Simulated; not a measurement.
Relaxation of a periodic cell of 13 atoms, Zr4HSe8 (surface 1T-ZrSe2 monolayer, adsorbate H), to a largest force component of 0.03 eV/Å in at most 60 steps.

Theory: DFT PBEsol, scalar-relativistic, plane waves, PAW. Settings: cutoff 420 eV, k mesh 2x2x1, fermi-dirac smearing 0.05 eV, spin collinear.

```xyz
13
Lattice="7.6000 0.0000 0.0000 -3.8000 6.5818 0.0000 0.0000 0.0000 14.9000" Properties=species:S:1:pos:R:3
Zr 0.000 0.000 2.450
Se 1.900 1.097 3.900
Se 0.000 2.194 1.000
Zr -1.900 3.291 2.450
Se 0.000 4.388 3.900
Se -1.900 5.485 1.000
Zr 3.800 0.000 2.450
Se 5.700 1.097 3.900
Se 3.800 2.194 1.000
Zr 1.900 3.291 2.450
Se 3.800 4.388 3.900
Se 1.900 5.485 1.000
H 3.846 1.146 4.220
```

Problem. Where does it end, and by what steps?

Solution. The forces met the threshold. Limits of this set-up: slab without dipole correction, a typed lattice constant that wasn't relaxed here. After 9 steps the energy has fallen by 0.868 eV; H13 moved furthest, 0.39 Å.

```csv
step,energy less start (eV),largest force component (eV/Å),accepted
0,0.0000,2.022,yes
1,-0.7906,0.244,yes
2,-0.8044,0.170,yes
3,-0.8146,0.132,yes
4,-0.8420,0.265,yes
5,-0.8511,0.302,yes
6,-0.8451,0.405,no
7,-0.8664,0.086,yes
8,-0.8677,0.031,yes
9,-0.8680,0.015,yes
```

```xyz
13
Lattice="7.6000 0.0000 0.0000 -3.8000 6.5818 0.0000 0.0000 0.0000 14.9000" Properties=species:S:1:pos:R:3
Zr -0.036 0.052 2.446
Se 1.806 1.127 4.032
Se -0.057 2.149 0.886
Zr -1.933 3.366 2.399
Se -0.031 4.443 4.007
Se -1.930 5.494 0.850
Zr 3.728 -0.072 2.412
Se 5.808 1.201 4.156
Se 3.781 2.215 0.927
Zr 1.914 3.322 2.441
Se 3.778 4.337 4.007
Se 1.842 5.475 0.890
H 4.178 0.945 4.167
```

Whether the end is a true minimum wasn't checked by a vibrational analysis.

Time of the run: 120 s on 4 threads of Intel(R) Xeon(R) Platinum 8488C (Sapphire Rapids), with other jobs on the host, peak memory 2.1 GiB.
